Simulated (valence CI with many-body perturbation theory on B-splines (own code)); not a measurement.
## Bh101+: E2, M1 decay

Level of theory: configuration interaction combined with many-body perturbation theory (CI+MBPT): four valence electrons over a frozen Dirac-Fock core [He], a basis of 11 s, 11 p, 10 d, 8 f, 5 g, 2 h functions for each j, with the one-electron correlation potential Σ1, the two-electron term Σ2, the three-electron term Σ3, Breit, model QED; selected CI, second order for the rest, scaled by the run's own slope (own B-spline code, finite nucleus).

The last digits are not significant, and no measured levels were compared; by estimate large intervals hold to a few tenths of a per cent, small ones and those within an open d or f shell to about a per cent. Among the levels kept, up to 1400 cm⁻¹ of a level comes from second order outside the variational space, and about a tenth of that is noise between levels of different J, which matters for small intervals.

Lines 51 to 79 of 79 in falling wavelength, among levels below 313030 × 10³ cm⁻¹, chosen from the decays that carry over 1 % of a level's rate. Wavelengths and rates use the calculated energies. Electric multipoles are in the length gauge, E1 and E2 with the static RPA response of the core. S is in atomic units (e²a₀⁴ for E2 and M2, e²a₀⁶ for E3), for M1 in squared Bohr magnetons. Weak lines are less certain than strong ones. Lines between different terms over intervals too small for the method are left out, as are lines whose strength nearly cancels. The highest levels of a list are the least certain.

Levels are named by their leading jj configuration (3d3/2^4 stands for four electrons in 3d with j = 3/2), which in mixed levels can hold well under half, so a name can repeat and another be missing. Letters in brackets count levels of one name in rising energy.

```csv
λ vac (nm),Upper,Lower,Type,A (s⁻¹),S (a.u.)
0.04356,(2s^2 2p1/2 4f7/2) J=4,(2s^2 2p1/2 2p3/2) J=2,E2,6.23e+13,7.85e-06
0.04354,(2s^2 2p1/2 4f7/2) J=3,(2s^2 2p1/2 2p3/2) J=1,E2,5.41e+13,5.29e-06
0.04223,(2s 2p1/2 2p3/2 3p3/2) J=3 [a],(2s 2p1/2^2 2p3/2) J=2,E2,3.72e+12,3.12e-07
0.04223,(2s 2p1/2 2p3/2 3p3/2) J=3 [a],(2s 2p1/2^2 2p3/2) J=2,M1,1.98e+12,3.87e-02
0.04219,(2s 2p1/2 2p3/2 3p3/2) J=4,(2s 2p1/2^2 2p3/2) J=2,E2,1.35e+13,1.45e-06
0.04217,(2s 2p1/2 2p3/2 3p3/2) J=2 [a],(2s 2p1/2^2 2p3/2) J=2,E2,1.24e+13,7.36e-07
0.04215,(2s^2 2p1/2 3p3/2) J=2,(2s^2 2p1/2^2) J=0,E2,1.42e+13,8.43e-07
0.04215,(2s^2 2p1/2 3p3/2) J=1,(2s^2 2p1/2^2) J=0,M1,2.68e+12,2.23e-02
0.04211,(2s 2p1/2 2p3/2 3p3/2) J=3 [b],(2s 2p1/2^2 2p3/2) J=2,E2,8.92e+12,7.38e-07
0.04198,(2s^2 2p3/2 3p3/2) J=3,(2s^2 2p1/2 2p3/2) J=2,E2,7.10e+12,5.78e-07
0.04198,(2s^2 2p3/2 3p3/2) J=3,(2s^2 2p1/2 2p3/2) J=2,M1,2.06e+12,3.95e-02
0.04197,(2s^2 2p3/2 3p3/2) J=1,(2s^2 2p1/2 2p3/2) J=2,E2,1.57e+13,5.49e-07
0.04196,(2s^2 2p3/2 3p3/2) J=3,(2s^2 2p1/2 2p3/2) J=1,E2,1.05e+13,8.54e-07
0.04196,(2s^2 2p3/2 3p3/2) J=1,(2s^2 2p1/2 2p3/2) J=1,E2,1.79e+12,6.23e-08
0.04196,(2s^2 2p3/2 3p3/2) J=1,(2s^2 2p1/2 2p3/2) J=1,M1,1.72e+12,1.41e-02
0.04190,(2s^2 2p3/2 3p3/2) J=2,(2s^2 2p1/2 2p3/2) J=2,E2,1.26e+13,7.24e-07
0.04188,(2s^2 2p3/2 3p3/2) J=2,(2s^2 2p1/2 2p3/2) J=1,E2,5.43e+12,3.13e-07
0.04183,(2s^2 2p3/2 3p3/2) J=0,(2s^2 2p1/2 2p3/2) J=2,E2,1.78e+13,2.03e-07
0.04182,(2s^2 2p3/2 3p3/2) J=0,(2s^2 2p1/2 2p3/2) J=1,M1,2.03e+12,5.50e-03
0.04127,(2s 2p1/2 2p3/2 3d3/2) J=2 [a],(2s^2 2p1/2 2p3/2) J=1,E2,4.54e+13,2.43e-06
0.04127,(2s 2p1/2^2 3d3/2) J=2,(2s^2 2p1/2^2) J=0,E2,1.10e+14,5.86e-06
0.04126,(2s 2p1/2 2p3/2 3d3/2) J=0,(2s^2 2p1/2 2p3/2) J=2,E2,8.67e+12,9.26e-08
0.04126,(2s 2p1/2 2p3/2 3d3/2) J=3 [a],(2s^2 2p1/2 2p3/2) J=1,E2,7.58e+13,5.67e-06
0.04124,(2s 2p1/2 2p3/2 3d3/2) J=4,(2s^2 2p1/2 2p3/2) J=2,E2,1.07e+14,1.03e-05
0.04050,(2s 2p1/2^2 3d5/2) J=2,(2s^2 2p1/2^2) J=0,E2,1.82e+14,8.85e-06
0.03372,(2s^2 2p1/2 4p3/2) J=2,(2s^2 2p1/2^2) J=0,E2,6.60e+12,1.28e-07
0.03345,(2s^2 2p1/2 4f5/2) J=2,(2s^2 2p1/2^2) J=0,E2,5.61e+13,1.05e-06
0.03321,(2s 2p1/2^2 4d3/2) J=2,(2s^2 2p1/2^2) J=0,E2,2.64e+13,4.77e-07
0.03300,(2s 2p1/2^2 4d5/2) J=2,(2s^2 2p1/2^2) J=0,E2,5.09e+13,8.89e-07
```

The calculation behind this took 98 s (wall time) on one thread of Arm Neoverse V1. The host was shared, so the time is rough.
